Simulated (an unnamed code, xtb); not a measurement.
One start, two levels: FH5O2Si2 (intended: SMILES O[Si](O)(F)[SiH3]), force-field geometry of the drawing.

```xyz
10

O      1.4264    -0.3904     1.4024
Si     0.2751    -0.8292     0.2066
O     -1.1707    -1.3612     0.9645
F      0.9009    -2.0760    -0.7402
Si    -0.1645     0.9338    -1.0945
H      0.9987     0.3473     1.9061
H     -1.4837    -0.5806     1.4875
H     -1.1476     0.5517    -2.1188
H      1.0758     1.3827    -1.7439
H     -0.7103     2.0219    -0.2698
```
Charge 0, spin multiplicity 1.

With GFN2-xTB in xtb the first stationary point (first-order saddle, 148i cm⁻¹; Cs, probably held by the symmetry of the start) lies 15.8 kcal/mol below the start; after following the imaginary mode down by a further 4.58 kcal/mol, the intended bonds are there; point group C1.

**Question.** What does PBE0/def2-TZVP, restricted in the unnamed code give from the same start?

**Answer.** The same connectivity: the first stationary point (first-order saddle, 185i cm⁻¹; Cs, probably held by the symmetry of the start) lies 13.9 kcal/mol below the start; after following the imaginary mode down by a further 3.10 kcal/mol, the intended bonds are there; point group C1.
Bonds (Å): O1–Si2 1.637, O1–H6 0.958, Si2–O3 1.625, Si2–F4 1.602, Si2–Si5 2.334, O3–H7 0.960, Si5–H8 1.486, Si5–H9 1.488, Si5–H10 1.486; angles (°): Si2–O1–H6 118.1, O1–Si2–O3 107.7, O1–Si2–F4 106.8, O1–Si2–Si5 115.0, O3–Si2–F4 110.9, O3–Si2–Si5 108.3, F4–Si2–Si5 108.1, Si2–O3–H7 118.3, Si2–Si5–H8 110.7, Si2–Si5–H9 109.1, Si2–Si5–H10 110.0, H8–Si5–H9 108.9, H8–Si5–H10 109.4, H9–Si5–H10 108.8.  Bonds are judged by distance (1.2 times the sum of covalent radii, 1.32 for bridging hydrogen, 1.5 where pieces are held stiffly; atoms across a flat four-ring of two O, N, S or halogen bridges, and doubly bridged s-block atoms, are not joined).
